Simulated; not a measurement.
Coulomb parameter of the 5f shell of the plutonium ion Pu2+ in the model configuration [Rn] 5f5 7s1, as a second difference U = [E(n + 0.25) + E(n - 0.25) - 2 E(n)] / (0.25)^2 with all orbitals relaxed. "Bare": the charge of the atom changes with n. "Screened": the 7s shell takes up the change at fixed total charge, which measures U(5f,5f) + U(7s,7s) - 2 U(5f,7s). Calculated with a radial shooting solver on a logarithmic mesh with Libxc functionals: scalar-relativistic Kohn-Sham, PBE, spin-unpolarised, spherical densities, point nucleus.

case,configuration,E - E(n) (eV)
start,[Rn] 5f5 7s1,0.000
bare +0.25,[Rn] 5f5.25 7s1,-4.653
bare -0.25,[Rn] 5f4.75 7s1,5.473
screened +0.25,[Rn] 5f5.25 7s0.75,-0.895
screened -0.25,[Rn] 5f4.75 7s1.25,1.126

U(bare) = 13.113 eV, U(screened by 7s) = 3.687 eV, against the Slater integral F0(5f,5f) = 19.030 eV with frozen orbitals.

Run times: 5 timed runs behind this needed 0.16 to 0.17 s of wall time each (median 0.17 s), on one thread (processor not recorded).
